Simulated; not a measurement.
Results of a calculation; reference values are marked as such.
Pu, configuration [Hg] 5f6 6p5.75 7s2 6d0.25 (fractional occupations, a model configuration). Level of theory: Dirac Kohn-Sham, PW91, spin-unpolarised, spherical densities, point nucleus; open shells fill j = l - 1/2 first (a radial shooting solver on a logarithmic mesh with Libxc functionals).

Normalised radial functions P(r) = r R(r) (large component), r in bohr:

```
   r/bohr * 5d5/2 (the largest magnitude, 1.2, reaches the edge; | marks zero)
 0.000626                             *
  0.00102                             *
 0.001648                             *
 0.002663                             *
 0.004339                             *
 0.007011                             *
  0.01142                             *
  0.01846                             |*
  0.03007                             |  *
   0.0486                             |      *
  0.07853                             |          *
   0.1279                             |     *
   0.2068                  *          |
   0.3368                 *           |
   0.5443                             |                *
   0.8867                             |                          *
    1.433                             |         *
    2.316                             |*
    3.773                             *
    6.097                             *
    9.932                             *
```

5d5/2: eigenvalue -101.67 eV, 2 radial nodes at r = 0.154, 0.418 bohr, <r> = 0.857 bohr, 90 % of the charge inside 1.25 bohr.

The run behind this took 0.25 s of wall time on one thread of Intel Xeon Platinum 8559C. The host was shared with other jobs.
